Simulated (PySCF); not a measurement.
Spectrum to structure. The calculation used TDDFT PBE0/def2-SVPD, vertical, gas phase, core orbitals frozen in the response in PySCF 2.14.0, density-fitted response routines. Geometries: PBE0-D3(BJ)/def2-SVP, one conformer each.

| state | λ (nm) | f |
| --- | --- | --- |
| S1 | 206.8 | 0.045 |
| S2 | 200.0 | 0.0075 |
| S3 | 198.7 | 0.0008 |
| S4 | 191.1 | 0.073 |
| S5 | 184.6 | 0.0057 |
| S6 | 179.9 | 0.0025 |
| S7 | 173.9 | 0.044 |
| S8 | 172.9 | 0.011 |
| S9 | 172.2 | 0.031 |
| S10 | 168.7 | 0.023 |

**Question.** Which candidate is it? All have the formula C5H10N2OSi.
A. `N#C[Si@@H](O)N1CCCC1`
B. `C=N[Si@H](C)OCCC#N`
C. `CCO[SiH2]n1ccnc1`

**Answer.** C. Its S1, at 6.00 eV, is the highest among the candidates; the nearest of the others has S1 at 5.12 eV. S1 is HOMO→LUMO (92%). Löwdin shares by element: HOMO carbon 74% or more, nitrogen 10% or more (atoms not listed hold the other 16%); LUMO carbon 25% or more, silicon 21%, nitrogen 11% or more (atoms not listed hold the other 42%). At the same level the other candidates give, for their lowest levels:
- `C=N[Si@H](C)OCCC#N`: 307 nm (f 0.000); 205 nm (f 0.010); 192 nm (f 0.003); 185 nm (f 0.003); 179 nm (f 0.000); T1 3.42 eV; HOMO -7.06, LUMO -0.96 eV
- `N#C[Si@@H](O)N1CCCC1`: 242 nm (f 0.032); 221 nm (f 0.049); 203 nm (f 0.003); 185 nm (f 0.006); 181 nm (f 0.005); T1 4.79 eV; HOMO -6.89, LUMO -0.66 eV

The values belong to the conformer `[CH3:1][CH2:2][O:3][SiH2:4][n:5]1[cH:6][cH:7][n:8][cH:9]1`: C1–C2–O3–Si4 174°, C2–O3–Si4–N5 -56°, O3–Si4–N5–C6 -66°.
Triplets come from the Tamm–Dancoff approximation.

Timing: 3 timed runs behind this (TDDFT PBE0/def2-SVPD; inputs of 19 atoms) took 5.7 to 9.6 min of wall time each, on one thread of AMD EPYC or Intel Xeon at 2.5 GHz. The hosts were shared with other jobs.
